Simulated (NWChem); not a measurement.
System: CH7BO; SMILES of its parts B.CO

```xyz
10

B     -0.2529     1.4044    -0.0005
H     -0.8804     1.3462    -1.0519
H     -0.9459     1.4122     1.0021
H      0.6656     2.2067    -0.0014
C     -0.2721    -1.2030    -0.0037
O      0.5362    -0.0336     0.0871
H     -0.8357    -1.2151    -0.9488
H     -0.9762    -1.1566     0.8348
H      0.3631    -2.0948     0.0901
H      1.2175    -0.0331    -0.5972
```
Atoms are numbered in this order, from 1.

Computed with NWChem. Coordinates come from a PBE0/def2-SVP optimisation.

Task: Taking TPSS/def2-TZVPP as the yardstick, which of these has the fewest basis functions while keeping “highest occupied level (eV)” within 0.1 eV of it: TPSS/def2-TZVP; TPSS/def2-SVPD; TPSS/def2-SVP?

Result: TPSS/def2-SVPD.
```json
[
 {"level": "TPSS/def2-SVP", "basis functions": "77", "highest occupied level (eV)": "-6.55", "relative time (rough)": "1"},
 {"level": "TPSS/def2-SVPD", "basis functions": "119", "highest occupied level (eV)": "-6.70", "relative time (rough)": "3"},
 {"level": "TPSS/def2-TZVP", "basis functions": "135", "highest occupied level (eV)": "-6.70", "relative time (rough)": "4"},
 {"level": "TPSS/def2-TZVPP", "basis functions": "191", "highest occupied level (eV)": "-6.71", "relative time (rough)": "6"}
]
```

The yardstick is one finite set, not the basis-set limit.
